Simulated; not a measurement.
Search for a first-order saddle point of C2H8OSi, closed shell.

The input file, in.yaml:

```yaml
crystal:
  periodic: [false, false, false]
  atoms:
    - {symbol: Si, position_ang: [0.980174, -0.419872, 0.337995]}
    - {symbol: C, position_ang: [1.637650, 1.343165, 0.230688]}
    - {symbol: H, position_ang: [0.384886, -1.286333, -0.920140]}
    - {symbol: O, position_ang: [-0.518666, -0.409610, -0.849443]}
    - {symbol: C, position_ang: [-1.765584, -0.872199, -0.378048]}
    - {symbol: H, position_ang: [0.270736, -0.492726, 1.671869]}
    - {symbol: H, position_ang: [2.413277, 1.499963, 0.998485]}
    - {symbol: H, position_ang: [2.086276, 1.548412, -0.752094]}
    - {symbol: H, position_ang: [0.827304, 2.067919, 0.412310]}
    - {symbol: H, position_ang: [-1.676836, -1.854810, 0.120854]}
    - {symbol: H, position_ang: [-2.176910, -0.154800, 0.351946]}
    - {symbol: H, position_ang: [-2.462308, -0.969107, -1.224523]}
basis:
  gaussian: {orbitals: def2-TZVP}
hamiltonian: {xc: pbe0, dispersion: d4}
saddle:
  f_tol: 0.01
  max_steps: 50
  order_check: false
  mode_guess:
    - [-0.4076, 0.0823, -0.2523]
    - [0.0321, -0.0516, -0.0225]
    - [0.6661, -0.2781, 0.1930]
    - [-0.2263, 0.3276, 0.0666]
    - [-0.0305, 0.0708, 0.0187]
    - [0.0623, -0.0889, -0.0245]
    - [-0.0013, -0.0262, -0.0016]
    - [0.0061, 0.0078, -0.0149]
    - [0.0070, -0.0513, -0.0117]
    - [0.0169, 0.0193, -0.0164]
    - [-0.1043, -0.0161, 0.0531]
    - [-0.0206, 0.0044, 0.0126]
```

An equivalent command:

```bash
dft run in.yaml --threads 4 --pin off --events-out ev --progress --plain
```

Output of the program:

```
Functional definition: PBE0
  name "PBE0"
  cite "Adamo & Barone, J. Chem. Phys. 110, 6158 (1999) doi:10.1063/1.478522"
  cite "Perdew, Burke & Ernzerhof, Phys. Rev. Lett. 77, 3865 (1996) doi:10.1103/PhysRevLett.77.3865"
  parent pbe
  parameter a = 0.25
  parameter kappa = 0.804
  parameter beta = 0.06672455060314922
  exchange = (1 - a)*pbe_x(kappa = kappa, mu = beta*pi^2/3) + a*exact_x
  correlation = pbe_c(beta = beta)
1131 factors; their error is unknown
mean field evaluation 1: about -12111.2828 eV, gradient 6.6e1 eV
mean field evaluation 2: about -12097.8555 eV, gradient 1.0e2 eV
mean field evaluation 4: about -12120.4271 eV, gradient 5.5e0 eV
mean field evaluation 8: about -12120.5192 eV, gradient 3.9e-1 eV
mean field evaluation 16: about -12120.5194 eV, gradient 5.7e-5 eV
mean field -12120.51941244 eV, -445.4208728241 hartree, gradient 5.7e-5 eV, S^2 0.000000; 0 other end points of the search recorded, 0 dependent functions left out
the calculation of the forces begins
reference -12120.51944523 eV, -445.4208740289 hartree; 21, 21 occupied and 157, 157 virtual orbitals, 1131 factors
these checks for a lower state are left out or cut short: stability, starts, cluster_reference, orbital_swaps, neighbouring_geometries, increment
1131 factors; their error is unknown
mean field -12120.52245478 eV, -445.4209846280 hartree, gradient 1.8e-6 eV, S^2 0.000000; 0 other end points of the search recorded, 0 dependent functions left out
the calculation of the forces begins
reference -12120.52248758 eV, -445.4209858335 hartree; 21, 21 occupied and 157, 157 virtual orbitals, 1131 factors
these checks for a lower state are left out or cut short: stability, starts, cluster_reference, orbital_swaps, neighbouring_geometries, increment
1131 factors; their error is unknown
mean field -12120.52326346 eV, -445.4210143465 hartree, gradient 1.8e-6 eV, S^2 0.000000; 0 other end points of the search recorded, 0 dependent functions left out
the calculation of the forces begins
reference -12120.52329624 eV, -445.4210155509 hartree; 21, 21 occupied and 157, 157 virtual orbitals, 1131 factors
saddle step   1: F+E_penalty+E_count = -12120.68975197 eV  max|allowed force component| = 4.093e-1 eV/Å  curvature = -15.9388 eV/Å²  mode residual = 2.99e-1 eV/Å²  Δτ_max = 0.0000 Å  (1 rotations, 3 force calls, 71 SCF iters)  cluster: 3 rotations left out, max|force component along them| = 1.631e-7 eV/Å
saddle step   2: F+E_penalty+E_count = -12120.69978459 eV  max|allowed force component| = 3.212e-1 eV/Å  curvature = -15.7519 eV/Å²  mode residual = 3.69e-1 eV/Å²  Δτ_max = 0.0311 Å  (1 rotations, 3 force calls, 76 SCF iters)  cluster: 3 rotations left out, max|force component along them| = 4.073e-8 eV/Å
saddle step   3: F+E_penalty+E_count = -12120.70227006 eV  max|allowed force component| = 1.523e-1 eV/Å  curvature = -15.7600 eV/Å²  mode residual = 1.72e-1 eV/Å²  Δτ_max = 0.0125 Å  (1 rotations, 3 force calls, 77 SCF iters)  cluster: 3 rotations left out, max|force component along them| = 3.696e-8 eV/Å
saddle step   4: F+E_penalty+E_count = -12120.70287322 eV  max|allowed force component| = 8.396e-2 eV/Å  curvature = -15.8102 eV/Å²  mode residual = 1.12e-1 eV/Å²  Δτ_max = 0.0035 Å  (1 rotations, 3 force calls, 77 SCF iters)  cluster: 3 rotations left out, max|force component along them| = 3.624e-8 eV/Å
saddle step   5: F+E_penalty+E_count = -12120.70352943 eV  max|allowed force component| = 4.318e-2 eV/Å  curvature = -15.9008 eV/Å²  mode residual = 1.29e-1 eV/Å²  Δτ_max = 0.0112 Å  (1 rotations, 3 force calls, 78 SCF iters)  cluster: 3 rotations left out, max|force component along them| = 3.536e-8 eV/Å
saddle step   6: F+E_penalty+E_count = -12120.70359043 eV  max|allowed force component| = 4.464e-2 eV/Å  curvature = -15.9364 eV/Å²  mode residual = 1.20e-1 eV/Å²  Δτ_max = 0.0053 Å  (1 rotations, 3 force calls, 77 SCF iters)  cluster: 3 rotations left out, max|force component along them| = 3.555e-8 eV/Å
saddle step   7: F+E_penalty+E_count = -12120.70367406 eV  max|allowed force component| = 1.665e-2 eV/Å  curvature = -15.9285 eV/Å²  mode residual = 5.13e-2 eV/Å²  Δτ_max = 0.0015 Å  (1 rotations, 3 force calls, 78 SCF iters)  cluster: 3 rotations left out, max|force component along them| = 3.571e-8 eV/Å
saddle step   8: F+E_penalty+E_count = -12120.70370287 eV  max|allowed force component| = 8.690e-3 eV/Å  curvature = -15.9294 eV/Å²  mode residual = 5.82e-2 eV/Å²  Δτ_max = 0.0018 Å  (0 rotations, 4 force calls, 101 SCF iters)  cluster: 3 rotations left out, max|force component along them| = 3.553e-8 eV/Å
saddle step   9: F+E_penalty+E_count = -12120.70374597 eV  max|allowed force component| = 5.088e-3 eV/Å  curvature = -15.9153 eV/Å²  mode residual = 8.87e-2 eV/Å²  Δτ_max = 0.0055 Å  (0 rotations, 11 force calls, 255 SCF iters)  cluster: 3 rotations left out, max|force component along them| = 3.522e-8 eV/Å
saddle step  10: F+E_penalty+E_count = -12120.70376555 eV  max|allowed force component| = 6.345e-4 eV/Å  curvature = -15.7786 eV/Å² (error put at 0.0112; -15.7897 at half of saddle.amplitude)  mode residual = 9.52e-2 eV/Å²  Δτ_max = 0.0072 Å  (0 rotations, 6 force calls, 143 SCF iters)  cluster: 3 rotations left out, max|force component along them| = 3.578e-8 eV/Å
Total energy: -12120.70379795 eV, -445.4276488665 hartree
Atom 0 at     0.961970    -0.418933     0.328434 Å, force    -0.000245     0.000014    -0.000350 eV/Å
Atom 1 at     1.626793     1.333853     0.231509 Å, force     0.000014     0.000170    -0.000034 eV/Å
Atom 2 at     0.363344    -1.281101    -0.935970 Å, force    -0.000151     0.000285     0.000172 eV/Å
Atom 3 at    -0.505857    -0.400228    -0.859408 Å, force    -0.000324    -0.000635     0.000632 eV/Å
Atom 4 at    -1.752737    -0.869320    -0.367983 Å, force     0.000465     0.000585    -0.000582 eV/Å
Atom 5 at     0.241994    -0.480758     1.649164 Å, force    -0.000010    -0.000118    -0.000038 eV/Å
Atom 6 at     2.391851     1.481179     1.000180 Å, force    -0.000233    -0.000037    -0.000169 eV/Å
Atom 7 at     2.079998     1.539947    -0.739289 Å, force    -0.000030    -0.000057     0.000282 eV/Å
Atom 8 at     0.825229     2.056694     0.410492 Å, force     0.000211    -0.000051    -0.000149 eV/Å
Atom 9 at    -1.640184    -1.836154     0.135568 Å, force     0.000033     0.000077    -0.000097 eV/Å
Atom 10 at    -2.147312    -0.146853     0.351348 Å, force     0.000052    -0.000152     0.000082 eV/Å
Atom 11 at    -2.445090    -0.978324    -1.204145 Å, force     0.000219    -0.000080     0.000251 eV/Å
Dipole moment:    -0.295344     0.066446     0.033680 e Å

[the SCF lines of later steps are left out]
```

The lines “mean field evaluation” count trial sets of orbitals through the whole run, from several starts and some on an approximate energy, so they need not fall steadily or lie above the final value.

Hardware: 4 CPU threads, shared host. Wall time about 68 s.
